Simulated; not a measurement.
In(Cl)(OH)(OMe) (CH₄ClInO₂), SMILES C[O][In]([OH])[Cl].

Geometry: B3LYP-D3(BJ)/def2-SVP. The def2 effective core potentials stand for the cores of In; spin–orbit coupling is left out. One conformer was computed; it need not be the lowest.

Two levels are set side by side: PBE/def2-SVPD and CAM-B3LYP/def2-SVPD. Energy differences of separate SCF runs at the same geometry; the states with an electron removed or added have multiplicity 2 and 2. Differences are taken from unrounded values.

```tsv
quantity	CAM-B3LYP	PBE	PBE minus CAM-B3LYP
vertical ionisation energy (eV)	10.36	9.73	-0.62
vertical electron affinity (eV)	0.99	1.04	0.05
vertical singlet–triplet gap (eV)	4.16	3.52	-0.64
```
